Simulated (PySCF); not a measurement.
Screening by computed properties: pick the candidate that meets the target.

All species are isolated and taken at one optimised geometry, non-relativistic unless stated; the electronic structure was computed with PySCF and density fitting.

Dipoles, sizes and rotational constants follow the conformer. The torsions of the flexible species, by atom-mapped SMILES:
- `[H]/[N:1]=[CH:2]/[SiH2:3][CH:4]1[CH2:5][CH2:6][CH2:7]1`: N1–C2–Si3–C4 1°, C2–Si3–C4–C5 176°
- `[SiH3:1][Si:2]([SiH3:3])([SiH3:4])[CH2:5][Cl:6]`: Si1–Si2–C5–Cl6 180°
- `[SiH3:1][CH2:2][Si@H:3]([Cl:4])[SiH2:5][SiH3:6]`: Si1–C2–Si3–Cl4 -64°, C2–Si3–Si5–Si6 69°
- `[CH3:1][N:2]([SiH3:3])[C@:4]12[CH2:5][C@H:6]1[CH2:7]2`: C1–N2–C4–C5 -92°
- `[SiH3:1][SiH2:2][CH2:3][SiH2:4][SiH2:5][Cl:6]`: Si1–Si2–C3–Si4 -91°, Si2–C3–Si4–Si5 61°, C3–Si4–Si5–Cl6 -81°

Question: Wanted: smallest rotational constant between 0.6 GHz and 1 GHz (GFN2-xTB) and lowest singlet excitation below 6.6 eV (TDDFT CAM-B3LYP/def2-SVPD), at GFN2-xTB geometries. Which candidate meets both?
A. `CC(C)([SiH3])Cl`
B. `[H]/N=C/[SiH2]C1CCC1`
C. `CN([SiH3])[C@]12C[C@H]1C2`
D. `[SiH3][Si]([SiH3])([SiH3])CCl`
E. `[SiH3]C[Si@H](Cl)[SiH2][SiH3]`

Answer: D. Computed values:
```
                      species  smallest rotational constant  lowest singlet excitation
[SiH3]C[Si@H](Cl)[SiH2][SiH3]                     0.515 GHz                    6.41 eV
[SiH3][Si]([SiH3])([SiH3])CCl                     0.719 GHz                    6.29 eV
         [H]/N=C/[SiH2]C1CCC1                     1.130 GHz                    4.39 eV
    CN([SiH3])[C@]12C[C@H]1C2                     1.432 GHz                    5.87 eV
              CC(C)([SiH3])Cl                     2.060 GHz                    6.82 eV
```

Question: Wanted: static isotropic polarisability between 137 au and 142 au (CAM-B3LYP/def2-SVPD) and electronic spatial extent ⟨r²⟩ about the centre of nuclear charge above 1500 bohr² (CAM-B3LYP/def2-SVPD), at GFN2-xTB geometries. Which candidate meets both?
A. `CC(C)([SiH3])Cl`
B. `[SiH3][Si]([SiH3])([SiH3])CCl`
C. `[SiH3]C[Si@H](Cl)[SiH2][SiH3]`
D. `[H]/N=C/[SiH2]C1CCC1`
E. `CN([SiH3])[C@]12C[C@H]1C2`
F. `[SiH3][SiH2]C[SiH2][SiH2]Cl`

Answer: C. Computed values:
```csv
species,static isotropic polarisability,electronic spatial extent ⟨r²⟩ about the centre of nuclear charge
CC(C)([SiH3])Cl,78.1 au,739 bohr²
CN([SiH3])[C@]12C[C@H]1C2,88.0 au,972 bohr²
[H]/N=C/[SiH2]C1CCC1,89.6 au,1114 bohr²
[SiH3][SiH2]C[SiH2][SiH2]Cl,135.0 au,2031 bohr²
[SiH3]C[Si@H](Cl)[SiH2][SiH3],139.4 au,2336 bohr²
[SiH3][Si]([SiH3])([SiH3])CCl,144.7 au,1968 bohr²
```

Timing: 6 timed runs behind this (TDDFT CAM-B3LYP/def2-SVPD; inputs of 14 to 18 atoms) took 38 s to 1.8 min of wall time each (median 1.7 min), on one thread of various Arm Neoverse processors. The hosts were shared with other jobs.
